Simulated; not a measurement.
Mt, 109 electrons, occupied as [Rn] 5f14 6d7 7s2 (a chosen configuration; the ground configuration is not known).

All-electron calculation, scalar-relativistic Kohn-Sham, SOGGA, spin-unpolarised, spherical densities, finite nucleus; Fermi nuclear charge, rms radius 6.02 fm (estimated from 0.836 A^(1/3) + 0.57 fm). Program: a radial shooting solver on a logarithmic mesh with Libxc functionals.

Energy parts (eV):
part                       energy
total                 -1185837.63
kinetic                1533514.35
electron-nucleus      -3128511.19
Hartree                 426498.27
exchange-correlation    -17339.07

Orbitals (lengths in bohr, moments of r in powers of bohr; <r^-3> diverges for s and p1/2; r(max) is where P^2 peaks):
orbital  occ.  eigenvalue (eV)      <r^2>      <r>    r(max)  <r^-3>
1s          2        -178414.5  0.0001549  0.01033  0.005672       -
2s          2        -35831.78   0.002260  0.04336   0.03619       -
2p          6        -27450.79   0.002286  0.04307   0.03306  101800
3s          2        -9524.061    0.01465   0.1129    0.1043       -
3p          6        -7278.320    0.01721   0.1216    0.1119   26460
3d         10        -5831.707    0.01464   0.1120   0.09254    2420
4s          2        -2671.742    0.06558   0.2410    0.2311       -
4p          6        -1944.084    0.08175   0.2684    0.2565    7584
4d         10        -1393.285    0.08816   0.2771    0.2591   651.3
4f         14        -869.9363    0.08041   0.2640    0.2189   152.6
5s          2        -668.7995     0.2560   0.4785    0.4624       -
5p          6        -428.6048     0.3405   0.5509    0.5265    2117
5d         10        -231.0053     0.4427   0.6251    0.5808   158.3
6s          2        -111.9740      1.112   0.9990    0.9313       -
6p          6         -50.5634      1.779    1.259     1.133   387.1
5f         14         -49.8742     0.7048   0.7755    0.6543   25.29
7s          2          -8.0363      8.190    2.685     2.272       -
6d          7          -5.8382      4.672    1.985     1.536   13.85

The highest occupied level is 6d at -5.838 eV. Summed over all electrons, <r^2> = 81.76 bohr^2, which gives a Langevin (diamagnetic) susceptibility term of -64.8 x 10^-6 cm^3/mol.

Time and hardware: the run behind this took 0.36 s (wall time) on one thread (processor not recorded).
